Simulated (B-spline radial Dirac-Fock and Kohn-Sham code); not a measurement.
The L3-M23M23 Auger spectrum of Np⁺

System: neptunium as Np⁺ in the configuration [Rn] 5f4 6d2 (not the ground configuration).

Model: Dirac-Fock energy differences between relaxed states, corrected for Breit and QED terms. Program: a radial B-spline solver. The two-hole levels come from diagonalising the Coulomb interaction among the jj configurations; intensities are independent-particle Coulomb rates. Kinetic energies are from the vacuum level. No correlation. Open outer shells are spectators and are not coupled to the holes.

```csv
kinetic energy (eV),J,leading jj holes (weight),leading LS term (weight),intensity (%)
6748.8,0,M2M2 (1.00),³P0 (0.66),0.0
7691.8,2,M2M3 (1.00),¹D2 (0.68),33.0
7704.4,1,M2M3 (1.00),³P1 (1.00),14.5
8609.5,0,M3M3 (1.00),¹S0 (0.66),12.4
8634.5,2,M3M3 (1.00),³P2 (0.68),40.1
```

The strongest line, by its leading LS label ³P2, lies at 8634.5 eV. The mean weight of the leading component is 1.00 in jj and 0.73 in LS coupling, so jj labels describe these levels better.

Values without a named source are computed, but for edge energies of neutral atoms, which are taken from tables.
